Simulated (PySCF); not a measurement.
## Calculated NMR parameters of C=Cc1nc([SiH2]O[SiH3])no1

```
Formula                               : C4H8N2O2Si2
SMILES                                : C=Cc1nc([SiH2]O[SiH3])no1
Point group of the computed structure : C1
Degrees of unsaturation               : 4
Carbon signals                        : 4
Proton signals                        : 5
```

Mapped SMILES: `[CH2:1]=[CH:2][c:3]1[n:4][c:5]([SiH2:6][O:7][SiH3:8])[n:9][o:10]1`. Each H is labelled by its parent atom. Ha(C1) is cis to C3; Hb(C1) is trans to C3.

- GFN2-xTB structure
- PBE0/pcSseg-1 with gauge-including orbitals
- code: PySCF
- in vacuum, non-relativistic Hamiltonian, fast rotation and ring inversion assumed for equivalent nuclei, one conformer

Shifts are taken against calculated references (same method and geometry level): 1H, 13C, 29Si against TMS; 15N vs NH3; H2O for 17O.

```tsv
carbon	δC, type	δH (multiplicity)	HMBC from (2–3 bonds)	span of the C tensor (ppm)
C1	137.4, CH2	Hb(C1) 6.33 (m); Ha(C1) 7.47 (m)	H(C2)	238
C2	127.3, CH	7.03 (m)	Ha(C1), Hb(C1)	213
C3	182.8, C	–	Ha(C1), H(C2), Hb(C1)	145
C5	172.1, C	–	H(Si6)	183
```

Other nuclei:
```json
{"atoms": "H(Si6)", "nucleus": "1H", "environment": "hydrogen on a silicon bonded to C, O", "δ (ppm)": "5.60", "σ (ppm)": "26.12"}
{"atoms": "H(Si8)", "nucleus": "1H", "environment": "hydrogen on a silicon bonded to O", "δ (ppm)": "5.30", "σ (ppm)": "26.41"}
{"atoms": "Si8", "nucleus": "29Si", "environment": "silicon bonded to O, 3 H", "δ (ppm)": "-39.4", "σ (ppm)": "388.5"}
{"atoms": "Si6", "nucleus": "29Si", "environment": "silicon bonded to C, O, 2 H", "δ (ppm)": "-41.5", "σ (ppm)": "390.6"}
{"atoms": "N9", "nucleus": "15N", "environment": "pyridine-type nitrogen of an azole", "δ (ppm)": "417.1", "σ (ppm)": "-149.3"}
{"atoms": "N4", "nucleus": "15N", "environment": "pyridine-type nitrogen of an azole", "δ (ppm)": "279.4", "σ (ppm)": "-11.7"}
{"atoms": "O10", "nucleus": "17O", "environment": "aromatic ring oxygen", "δ (ppm)": "428.1", "σ (ppm)": "-92.1"}
{"atoms": "O7", "nucleus": "17O", "environment": "oxygen bonded to 2 Si", "δ (ppm)": "0.9", "σ (ppm)": "335.2"}
```

1. Carbon types of the structure: 2 × C, 1 × CH, 1 × CH2, leaving 5 H on heteroatoms.
2. δC 182.8: substituted aromatic carbon next to the ring oxygen.
3. δC 172.1: substituted aromatic carbon next to a ring nitrogen.
4. δC 137.4: terminal =CH2 carbon; as expected for a trigonal carbon in a double bond.
5. δC 127.3: alkene CH; the olefinic region.
6. δH 7.03: hydrogen on an alkene CH; olefinic region.

Shifts are as computed. Against solution values, carbons near 30 ppm lie about +3 ppm off and those near 130 ppm about +5 ppm. Of 1309 compounds with measured shifts, 239 miss one by over three times the rms of a fit or turn the order of signals round; such compounds aren't used in these exercises. Unscaled 17O shifts of doubly bonded oxygen tend to come out too high, by tens of ppm or more. Experimental scales use liquid or dissolved standards, which lie at an offset from isolated NH3 (liquid NH3: subtract about 20 ppm) and H2O (liquid H2O: subtract about 36 ppm). Unscaled 15N shifts of sp2 nitrogen come out 20 to 40 ppm too high even then. No couplings were computed; multiplicities are counted from neighbouring protons, with m where these are inequivalent, close in shift, in a saturated or five-membered ring or joined by F or P, and br s for small geminal =CH2 splittings.

Cost: the PBE0/pcSseg-1 NMR shielding run behind this (18 atoms in its input) took 94 s (wall time) on one thread of Arm Neoverse N1, with a peak memory of 1 GiB. The host was shared with other jobs, which can slow a run.
